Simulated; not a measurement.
All-electron atom: Rb V in [Ar] 3d10 4s2 4p3.

All-electron calculation, Dirac Kohn-Sham, PBE, spin-unpolarised, spherical densities, finite nucleus; open shells fill j = l - 1/2 first; Fermi nuclear charge, rms radius 4.2036 fm. Program: a radial shooting solver on a logarithmic mesh with Libxc functionals.

Energy parts (hartree):
part                       energy
total                 -2976.85551
kinetic                3061.88996
electron-nucleus      -7125.68044
Hartree                1186.16417
exchange-correlation    -99.22920

Orbitals (lengths in bohr, moments of r in powers of bohr; r(90%) holds 90 % of the orbital's charge):
orbital  occ.  eigenvalue (hartree)  r(90%)       <r^4>
1s1/2       2             -554.2348  0.0721  0.00001234
2s1/2       2             -75.70685   0.275    0.002397
2p1/2       2             -68.85018   0.249    0.001631
2p3/2       4             -66.61570   0.255    0.001780
3s1/2       2             -12.86400   0.757      0.1404
3p1/2       2             -10.40571   0.777      0.1555
3p3/2       4             -10.06925   0.793      0.1681
3d3/2       4              -5.76710   0.847      0.2253
3d5/2       6              -5.70975   0.852      0.2314
4s1/2       2              -2.87975    1.97       6.511
4p1/2       2              -2.24973    2.20       10.01
4p3/2       1              -2.20645    2.24       10.64

The highest occupied level is 4p3/2 at -60.041 eV. The density falls to 0.001 e/bohr^3 at r = 3.03 bohr. The electron density at the nucleus is 5.496e+04 e/bohr^3. Summed over all electrons, <r^2> = 18.02 bohr^2, which gives a Langevin (diamagnetic) susceptibility term of -14.3 x 10^-6 cm^3/mol. For comparison, the ionisation energy in NIST's Atomic Spectra Database is 68.4 eV (theoretical). In exact Kohn-Sham theory the highest level is minus the ionisation energy, but local and semilocal functionals leave it too shallow, through self-interaction and a potential that decays too fast; potentials with the right tail come closer.

Beside tabulated values, note that spin-unpolarised runs miss the spin-polarisation part of the exchange energy of open shells.

Run time: the run behind this took 0.09 s on one thread (processor not recorded).
